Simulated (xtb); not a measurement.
Relaxation of CdH2 (start shape: bent 150). Method: GFN2-xTB as run in xtb 6.7.1.

```bash
xtb start.xyz --gfn 2 --chrg 0 --uhf 0 --ohess vtight --cycles 600 --iterations 500
```

```xyz
3

Cd    -0.097065    -0.205753    -0.216571
H     -0.044274     1.396312    -1.079013
H      0.141308    -1.190625     1.295516
```

Output:

```
   -------------------------------------------------
          |                Calculation Setup                |
           -------------------------------------------------

          program call               : xtb start.xyz --gfn 2 --chrg 0 --uhf 0 --ohess vtight --cycles 600 --iterations 500
          coordinate file            : start.xyz


           -------------------------------------------------
          |                 G F N 2 - x T B                 |
           -------------------------------------------------

        Reference                      10.1021/acs.jctc.8b01176
      * Hamiltonian:
        H0-scaling (s, p, d)           1.850000    2.230000    2.230000
        zeta-weighting                 0.500000
      * Dispersion:
        s8                             2.700000
        a1                             0.520000
        a2                             5.000000
        s9                             5.000000
      * Repulsion:
        kExp                           1.500000    1.000000
        rExp                           1.000000
      * Coulomb:
        alpha                          2.000000
        third order                    shell-resolved
        anisotropic                    true
        a3                             3.000000
        a5                             4.000000
        cn-shift                       1.200000
        cn-exp                         4.000000
        max-rad                        5.000000


          ...................................................
          :                      SETUP                      :
          :.................................................:
          :  # basis functions                   6          :
          :  # atomic orbitals                   6          :
          :  # shells                            4          :
          :  # electrons                         4          :
          :  max. iterations                   500          :
          :  Hamiltonian                  GFN2-xTB          :
          :  restarted?                      false          :
          :  GBSA solvation                  false          :
          :  PC potential                    false          :
          :  electronic temp.          300.0000000     K    :
          :  accuracy                    1.0000000          :
          :  -> integral cutoff          0.2500000E+02      :
          :  -> integral neglect         0.1000000E-07      :
          :  -> SCF convergence          0.1000000E-05 Eh   :
          :  -> wf. convergence          0.1000000E-03 e    :
          :  Broyden damping             0.4000000          :
          :  net charge                          0          :
          :  unpaired electrons                  0          :
          ...................................................

 iter      E             dE          RMSdq      gap      omega  full diag
   1     -1.4369781 -0.143698E+01  0.349E+01    7.00       0.0  T
   2     -1.5708292 -0.133851E+00  0.248E+01    5.08       1.0  T
   3     -1.5711260 -0.296793E-03  0.418E+00    5.05       1.0  T
   4     -1.5713077 -0.181656E-03  0.211E-01    5.01       1.0  T
   5     -1.5713054  0.231111E-05  0.180E-01    5.03       1.0  T
   6     -1.5713112 -0.580781E-05  0.533E-02    5.01       1.1  T
   7     -1.5713142 -0.306568E-05  0.112E-03    5.01      51.4  T
   8     -1.5713142  0.770185E-09  0.132E-03    5.01      43.7  T
   9     -1.5713142 -0.105914E-08  0.104E-05    5.01    5558.4  T
  10     -1.5713142 -0.488498E-14  0.407E-07    5.01  100000.0  T

   *** convergence criteria satisfied after 10 iterations ***

         #    Occupation            Energy/Eh            Energy/eV
      -------------------------------------------------------------
         1        2.0000           -0.4599643             -12.5163
         2        2.0000           -0.3870413             -10.5319 (HOMO)
         3                         -0.2028049              -5.5186 (LUMO)
         4                         -0.1025341              -2.7901
         5                         -0.0282966              -0.7700
         6                          0.4293898              11.6843
      -------------------------------------------------------------
                  HL-Gap            0.1842365 Eh            5.0133 eV
             Fermi-level           -0.2949231 Eh           -8.0253 eV


         :::::::::::::::::::::::::::::::::::::::::::::::::::::
         ::                     SUMMARY                     ::
         :::::::::::::::::::::::::::::::::::::::::::::::::::::
         :: total energy              -1.569583778510 Eh    ::
         :: gradient norm              0.025463062721 Eh/a0 ::
         :: HOMO-LUMO gap              5.013329265748 eV    ::
         ::.................................................::
         :: SCC energy                -1.571314253884 Eh    ::
         :: -> isotropic ES            0.029196650984 Eh    ::
[...]
frozen atoms in %    :   0.00000    0
RMS gradient         :   0.00002

writing file <hessian>.

 vibrational frequencies (cm⁻¹)
eigval :        0.00     0.00     0.00     0.00     0.00   268.37
eigval :      268.41  1404.97  1442.96
           -------------------------------------------------
          |                Property Printout                |
           -------------------------------------------------

    * Orbital Energies and Occupations

         #    Occupation            Energy/Eh            Energy/eV
      -------------------------------------------------------------
         1        2.0000           -0.4729947             -12.8708
         2        2.0000           -0.3879496             -10.5566 (HOMO)
         3                         -0.1020397              -2.7766 (LUMO)
         4                         -0.1020392              -2.7766
         5                         -0.1009827              -2.7479
         6                          0.4410986              12.0029
      -------------------------------------------------------------
                  HL-Gap            0.2859098 Eh            7.7800 eV
             Fermi-level           -0.2449946 Eh           -6.6666 eV

     #   Z          covCN         q      C6AA      α(0)
     1  48 Cd       1.783     0.341   193.963    26.732
     2   1 H        0.892    -0.171     8.848     4.655
     3   1 H        0.892    -0.171     8.848     4.655

 Mol. C6AA /au·bohr⁶  :        392.571089
 Mol. C8AA /au·bohr⁸  :      24051.666627
 Mol. α(0) /au        :         36.042463


Wiberg/Mayer (AO) data.
largest (>0.10) Wiberg bond orders for each atom

 ---------------------------------------------------------------------------
     #   Z sym  total        # sym  WBO       # sym  WBO       # sym  WBO
 ---------------------------------------------------------------------------
     1  48 Cd   1.588 --     2 H    0.794     3 H    0.794
     2   1 H    0.971 --     1 Cd   0.794     3 H    0.177
     3   1 H    0.971 --     1 Cd   0.794     2 H    0.177
 ---------------------------------------------------------------------------

Topologies differ in total number of bonds
Writing topology from bond orders to xtbtopo.mol

molecular dipole:
                 x           y           z       tot (Debye)
 q only:       -0.000      -0.000      -0.000
   full:       -0.000      -0.000      -0.000       0.000
molecular quadrupole (traceless):
                xx          xy          yy          xz          yz          zz
 q only:        1.657       0.195      -1.042      -0.179       2.490      -0.615
  q+dip:        1.182       0.139      -0.744      -0.127       1.777      -0.439
   full:        4.191       0.492      -2.636      -0.452       6.299      -1.555

           -------------------------------------------------
          |                Geometry Summary                 |
           -------------------------------------------------

      molecular mass/u    :      114.4274393
   center of mass at/Å    :       -0.0000331      -0.0000702      -0.0000734
  moments of inertia/u·Å² :        0.2546489E-07   0.5530400E+01   0.5530400E+01
rotational constants/cm⁻¹ :        0.6619952E+09   0.3048176E+01   0.3048176E+01

 * 2 selected distances

     #   Z          #   Z                                           value/Å
Molecule has the following symmetry elements: (i) (Cinf) (C2) 2*(sigma)
It seems to be the Dinfh point group
     1  48 Cd       2   1 H                                       1.6563258 (min)
     1  48 Cd       3   1 H                                       1.6563258 (max)

 * 1 distinct bonds (by element types)

   Z      Z             #   av. dist./Å        max./Å        min./Å
   1 H   48 Cd          2     1.6563258     1.6563258     1.6563258

           -------------------------------------------------
          |               Frequency Printout                |
           -------------------------------------------------
 vibrational frequencies (cm⁻¹)
eigval :        0.00     0.00     0.00     0.00     0.00   268.37
eigval :      268.41  1404.97  1442.96
 reduced masses (amu)
   1:  1.01   2:  1.01   3:110.45   4:110.45   5:110.45   6:  2.97   7:  2.97   8:  2.97
   9:  1.01
 IR intensities (km·mol⁻¹)
   1:  0.00   2:  0.00   3:  0.00   4:  0.00   5:  0.00   6:345.36   7:345.32   8:******
   9:  0.00
 Raman intensities (Ä⁴*amu⁻¹)
   1:  0.00   2:  0.00   3:  0.00   4:  0.00   5:  0.00   6:  0.00   7:  0.00   8:  0.00
   9:  0.00
 output can be read by thermo (or use thermo option).
 writing <g98.out> molden fake output.
 recommended (thermochemical) frequency scaling factor: 1.0
           -------------------------------------------------
          |             Thermodynamic Functions             |
           -------------------------------------------------

din symmetry found (for desy threshold:  0.10E+00) used in thermo

          ...................................................
          :                      SETUP                      :
          :.................................................:
          :  # frequencies                           4      :
          :  # imaginary freq.                       0      :
          :  linear?                              true      :
          :  only rotor calc.                    false      :
          :  symmetry                              din      :
          :  rotational number                       2      :
          :  scaling factor                  1.0000000      :
          :  rotor cutoff                   50.0000000 cm⁻¹ :
          :  imag. cutoff                  -20.0000000 cm⁻¹ :
          :.................................................:

    mode    ω/cm⁻¹     T·S(HO)/kcal·mol⁻¹    T·S(FR)/kcal·mol⁻¹   T·S(vib)
   ------------------------------------------------------------------------
       1    268.37    -0.47903 ( 99.88%)    -0.55376 (  0.12%)    -0.47912
       2    268.41    -0.47896 ( 99.88%)    -0.55372 (  0.12%)    -0.47905
   ------------------------------------------------------------------------

   temp. (K)  partition function   enthalpy   heat capacity  entropy
                                   cal/mol     cal/K/mol   cal/K/mol   J/K/mol
 298.15  VIB   1.90                  587.292      3.656      3.246
         ROT   34.0                  592.502      1.987      8.995
         INT   64.6                 1179.793      5.643     12.241
         TR   0.118E+28             1481.254      4.968     40.102
         TOT                        2661.0474    10.6116    52.3425   219.0010

       T/K    H(0)-H(T)+PV         H(T)/Eh          T*S/Eh         G(T)/Eh
   ------------------------------------------------------------------------
    298.15    0.424065E-02    0.119516E-01    0.248696E-01   -0.129180E-01
   ------------------------------------------------------------------------

         :::::::::::::::::::::::::::::::::::::::::::::::::::::
         ::                  THERMODYNAMIC                  ::
         :::::::::::::::::::::::::::::::::::::::::::::::::::::
         :: total free energy          -1.589828707378 Eh   ::
         ::.................................................::
         :: total energy               -1.576910678902 Eh   ::
         :: zero point energy           0.007710929106 Eh   ::
         :: G(RRHO) w/o ZPVE           -0.020628957581 Eh   ::
         :: G(RRHO) contrib.           -0.012918028476 Eh   ::
         :::::::::::::::::::::::::::::::::::::::::::::::::::::

optimized geometry written to: xtbopt.xyz


           -------------------------------------------------
          | TOTAL ENERGY               -1.576910678902 Eh   |
          | TOTAL ENTHALPY             -1.564959100902 Eh   |
          | TOTAL FREE ENERGY          -1.589828707378 Eh   |
          | GRADIENT NORM               0.000021734413 Eh/α |
          | HOMO-LUMO GAP               7.780002875114 eV   |
           -------------------------------------------------
```

Outcome: the intended bonds are there, in a shape that is linear; minimum. Bonds are judged by distance (1.2 times the sum of covalent radii, 1.32 for bridging hydrogen, 1.5 where pieces are held stiffly; atoms across a flat four-ring of two O, N, S or halogen bridges, and doubly bridged s-block atoms, are not joined).
